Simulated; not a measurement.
Geometry (Å), basis cc-pVTZ-DK:
```xyz
5

C     -1.98162     0.05350    -0.04956
C     -0.64661    -0.10769    -0.02088
C      0.61060     0.08119     0.01895
O      1.82237     0.09828     0.05113
H     -2.47313    -0.94823    -0.10005
```

Output of a run of the program:

```
Functional definition: HF
integrals: 0.25 GiB planned
798 factors; integrals over basis functions are off by at most 1.0e-3 eV
mean field: 0.32 GiB planned
mean field evaluation 1: about -5142.2130 eV, gradient 3.0e1 eV
mean field evaluation 2: about -5142.2171 eV, gradient 3.0e1 eV
mean field evaluation 4: about -5144.9423 eV, gradient 4.1e0 eV
mean field evaluation 8: about -5145.0426 eV, gradient 7.2e-1 eV
mean field evaluation 16: about -5143.8145 eV, gradient 2.2e1 eV
mean field evaluation 32: about -5141.7109 eV, gradient 5.4e-1 eV
mean field evaluation 64: about -5141.7112 eV, gradient 1.3e-2 eV
mean field -5145.04576378 eV, -189.0769443818 hartree, gradient 8.5e-6 eV, S^2 0.000000; 2 other end points of the search recorded, 0 dependent functions left out; unrestricted orbitals would lower it
determinant -5145.04576378 eV, -189.0769443818 hartree, with singles and doubles -5164.06514092 eV, -189.7758935997 hartree
determinant -5141.71122927 eV, -188.9544024985 hartree, with singles and doubles -5161.29219738 eV, -189.6739898044 hartree
4 core orbitals not correlated
reference -5145.04576378 eV, -189.0769443818 hartree; 10, 10 occupied and 120, 120 virtual orbitals, 798 factors
second order -18.70642472 eV of doubles, -0.00000000 eV of singles
coupled cluster: 0.55 GiB planned
cycle   1  -18.83286384 eV  change    -1.5e0 eV  update   2.4e-2
cycle   2  -18.89254695 eV  change   -6.0e-2 eV  update   5.2e-3
cycle   3  -18.88419838 eV  change    8.3e-3 eV  update   2.5e-3
cycle   4  -18.88547319 eV  change   -1.3e-3 eV  update   1.1e-3
cycle   5  -18.88583975 eV  change   -3.7e-4 eV  update   6.1e-4
cycle   6  -18.88603747 eV  change   -2.0e-4 eV  update   2.5e-4
cycle   7  -18.88616697 eV  change   -1.3e-4 eV  update   1.2e-4
cycle   8  -18.88627515 eV  change   -1.1e-4 eV  update   4.9e-5
cycle   9  -18.88626852 eV  change    6.6e-6 eV  update   2.4e-5
coupled cluster: 0.55 GiB planned
perturbative correction -1.07437953 eV, -0.0394827195 hartree
Total energy: -5165.00641183 eV, -189.8104846677 hartree
Relativity: scalar
```

Problem. Write an input that produces this run.

Solution. This is not unique; one that fits is 
Input:
```yaml
crystal:
  periodic: [false, false, false]
  atoms:
    - {symbol: C, position_ang: [-1.98162240, 0.05350218, -0.04955741]}
    - {symbol: C, position_ang: [-0.64661262, -0.10769500, -0.02088105]}
    - {symbol: C, position_ang: [0.61059884, 0.08118784, 0.01894619]}
    - {symbol: O, position_ang: [1.82236837, 0.09828229, 0.05112541]}
    - {symbol: H, position_ang: [-2.47312991, -0.94822843, -0.10004966]}
basis:
  gaussian:
    orbitals: cc-pVTZ-DK
total_charge: -1
magnetization: {spin_polarized: false}
correlation: {method: ccsd_t, electrons: outside_noble_gas}
```
